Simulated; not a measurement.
Stepwise reaction of `COB(S)S` with ammonia, as a gas-phase model of exchange steps in deposition or etching. ΔE in kJ/mol.

Calculated with an electronic-structure code (gas phase, PBE0-D4/def2-TZVP geometries, no zero-point term in ΔE). CCSD(T)/CBS adds triple-zeta CCSD(T) − MP2 to the extrapolated MP2 energy (def2 sets, frozen cores). This one scheme is used for every species. DFT in def2-TZVPP. B3LYP here is the variant with VWN-RPA as its local correlation; programs differ in this. One conformer a species, not always the lowest.

| step | reaction | PBE-D4 | B3LYP-D4 | ωB97M-V | CCSD(T)/CBS |
| --- | --- | --- | --- | --- | --- |
| 1 | `COB(S)S` + NH₃ → `COB(N)S` + H₂S | -22.2 | -30.7 | -31.3 | -26.4 |

**Question.** Give the row of step 2, `COB(N)S` + NH₃ → `COB(N)N` + H₂S. (Estimate.)

**Answer.** The calculation gave: 
| step | reaction | PBE-D4 | B3LYP-D4 | ωB97M-V | CCSD(T)/CBS |
| --- | --- | --- | --- | --- | --- |
| 2 | `COB(N)S` + NH₃ → `COB(N)N` + H₂S | -13.9 | -23.1 | -24.2 | -21.1 |

**Question.** By hand: ΔE of the 2 steps together at CCSD(T)/CBS.

**Answer.** (-26.4) + (-21.1) = -47.5 kJ/mol, or -23.8 kJ/mol a step.

In ΔE each step is higher than the one before. All are downhill at CCSD(T)/CBS. PBE-D4 differs from CCSD(T)/CBS by 4.2 to 7.2 kJ/mol a step. Isolated molecules leave out the surface, adducts and barriers. Largest T1 diagnostic: 0.013.

Wall-clock times of runs on species here (3 to 12 atoms): PBE-D4/def2-TZVPP single point (5 runs), 0.2 to 3 s each; PBE0-D4/def2-TZVP vibrational analysis (4 runs), 2.9 s to 2.3 min each. They ran on 2 to 4 threads of various AMD EPYC and Arm Neoverse processors (where recorded). Some hosts were shared, and the program was a development build.
